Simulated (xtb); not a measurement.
H9Si4, charge +1, singlet, geometry from GFN2-xTB (a state made from the parent by changing its charge), atoms displaced at random by about 0.06 Å a coordinate; GFN2-xTB (xtb).

Starting point, a job that works:

Here is a job for xtb.
```
$ xtb mol.xyz --gfn 2 --chrg 1 --uhf 0 --ohess --json

# file mol.xyz
13

Si    -0.63050142     2.31770467    -0.06704886
Si    -0.08678021    -0.05339793     0.05639307
Si     2.29973836    -0.61342226     0.28402983
Si    -1.61866450    -1.76297981    -0.43471953
H     -0.04329842     2.82156391    -1.16979249
H     -0.12308523     2.78664627     1.39265260
H     -2.05215263     2.35662309    -0.12188715
H      3.09433058     0.31023513    -0.52841738
H      2.42866004    -2.01325522     0.05301357
H      2.56799422    -0.23277235     1.74193025
H     -1.10143724    -2.92914295     0.36928319
H     -1.69731698    -1.81500685    -1.77755084
H     -2.86097160    -1.35845472     0.18503541
```

It converges to -11.06158 Eh.

Edit:
```diff
-$ xtb mol.xyz --gfn 2 --chrg 1 --uhf 0 --ohess --json
+$ xtb mol.xyz --gfn 3 --chrg 1 --uhf 0 --ohess --json
```

Problem. Predict the outcome of the edited job.

Solution. --gfn 3 names no method. The program accepts it and gives the same energy as the correct input, -11.06158 Eh, so here the slip does no harm.

Edit:
```diff
-$ xtb mol.xyz --gfn 2 --chrg 1 --uhf 0 --ohess --json
+$ xtb mol.xyz --gfn 2 --chrg 1 --uhf 0 --ohess --gnf2 --json
```

Problem. What does the program do after this edit?

Solution. An option is misspelt. The program ignores the option; the run is otherwise unchanged.

Edit:
```diff
-$ xtb mol.xyz --gfn 2 --chrg 1 --uhf 0 --ohess --json
+$ xtb mol.xyz --gfn 2 --chrg 1 --uhf 0 --ohess --alpb mehtanol --json
```

Problem. Predict the outcome of the edited job.

Solution. The solvent name is misspelt. The program stops before any SCF cycle: `-1- solv_model_loadInternalParam: solvent: 'mehtanol' is not parametrized`.
